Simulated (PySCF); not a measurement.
## How the electrostatic solvation energy scales with the dielectric constant

System: ethylmagnesium hydrosulfide, C$_{2}$H$_{5}$–Mg–SH (C$_{2}$H$_{6}$MgS), singlet, at a GFN2-xTB geometry. This geometry is strongly bent at Mg, while such two-coordinate Mg molecules are close to linear in the gas phase, so the dipole and the solvation energies belong to the bent shape. Level: PySCF with B3LYP/6-31G. Sums are taken with unrounded values, so a last digit can differ.

IEF-PCM at a fixed geometry gives E(solvent) - E(gas) = -16.35 kcal/mol in water (ε = 78.3553). Other solvents: dichloromethane (ε = 8.93), tetrahydrofuran (ε = 7.4257), toluene (ε = 2.3741).

Task: Estimate the other solvents by scaling with f(ε) = (ε - 1)/(2ε + 1) (Onsager, for a dipole).

Result: f = 0.4905 for water; each estimate is -16.35 × f(ε)/0.4905.
| solvent | f(ε) | estimate (kcal/mol) | IEF-PCM run (kcal/mol) |
|---|---|---|---|
| dichloromethane | 0.4205 | -14.02 | -13.45 |
| tetrahydrofuran | 0.4054 | -13.51 | -12.85 |
| toluene | 0.2390 | -7.97 | -6.92 |
The scaling leaves out higher multipoles, the cavity's shape and the solute's polarisation. Cavity and dispersion terms are in neither column.
